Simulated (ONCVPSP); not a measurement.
# PBE ONCV dataset for Bi (Z = 83), scalar-relativistic all-electron reference.

Input for ONCVPSP 4.0.1:

```
# ATOM AND REFERENCE CONFIGURATION
# atsym  z   nc   nv     iexc    psfile
  Bi 83.00   13    2        4      upf
#
#   n    l    f
    1    0    2.00
    2    0    2.00
    2    1    6.00
    3    0    2.00
    3    1    6.00
    3    2   10.00
    4    0    2.00
    4    1    6.00
    4    2   10.00
    4    3   14.00
    5    0    2.00
    5    1    6.00
    5    2   10.00
    6    0    2.00
    6    1    3.00
#
# PSEUDOPOTENTIAL AND OPTIMIZATION
# lmax
    2
#
#   l,   rc,      ep,       ncon, nbas, qcut
    0    1.70    0.00    4    8    5.00
    1    1.95    0.00    4    7    4.10
    2    1.95    0.31    4    8    4.80
#
# LOCAL POTENTIAL
# lloc, lpopt,  rc(5),   dvloc0
    4    4    1.25    0.00
#
# VANDERBILT-KLEINMAN-BYLANDER PROJECTORs
# l, nproj, debl
    0    2    2.10
    1    3    1.50
    2    2    2.70
#
# MODEL CORE CHARGE
# icmod, fcfact, rcfact
    3    5.75    1.10
#
# LOG DERIVATIVE ANALYSIS
# epsh1, epsh2, depsh
   -2.00    5.00    0.02
#
# OUTPUT GRID
# rlmax, drl
    6.00    0.01
#
# TEST CONFIGURATIONS
# ncnf
    4
# nvcnf
#   n    l    f
    2
    6    0    2.00
    6    1    2.00
#
    2
    6    0    2.00
    6    1    1.00
#
    2
    6    0    2.00
    6    1    0.00
#
    2
    6    0    1.00
    6    1    0.00
#
```

Command:

```bash
oncvpsp.x < Bi.dat > Bi.out
```

Output (shortened: citation, most of the input echo, consistency checks and plot data are left out):

```
ONCVPSP  (Optimized Norm-Conservinng Vanderbilt PSeudopotential)
scalar-relativistic version 4.0.1

#   n    l    f        energy (Ha)
    1    0    2.00    -3.3327542E+03
    2    0    2.00    -5.9879428E+02
    2    1    6.00    -5.1208138E+02
    3    0    2.00    -1.4454215E+02
    3    1    6.00    -1.1977608E+02
    3    2   10.00    -9.4941820E+01
    4    0    2.00    -3.3177485E+01
    4    1    6.00    -2.5065335E+01
    4    2   10.00    -1.5804416E+01
    4    3   14.00    -5.6076719E+00
    5    0    2.00    -5.7986858E+00
    5    1    6.00    -3.5227282E+00
    5    2   10.00    -9.9525491E-01
    6    0    2.00    -5.3201880E-01
    6    1    3.00    -1.6798113E-01

Reference configufation results
  iterations    22
  all-electron total energy (Ha)   -2.15307709D+04

Begin loop to  construct optimized pseudo wave functions
and semi-local pseudopoentials for all angular momenta

   Wellstate for l =  0  n =  8
     eigenvalue =   1.5680
     asymptotic potential =   2.0680
     half-point radius =  4.4310

Calculating optimized projector #   1

 for l=   0

    Fraction of norm inside rc  0.264387
    Optimizing pswf for qcut=   5.00 a_B^-1,  ecut=  12.51 Ha
    Residual kinetic energy error=  1.41D-04 Ha
 ERROR pspot:  first pseudo wave function has node,          program will stop
 ERROR pspot: try changing psp parameters for this l
```

The run stopped because the optimised pseudo-wave of the first projector has a node, so the radial equation cannot be inverted for a potential.

The run took about 0.28 s on one core of a shared server CPU.
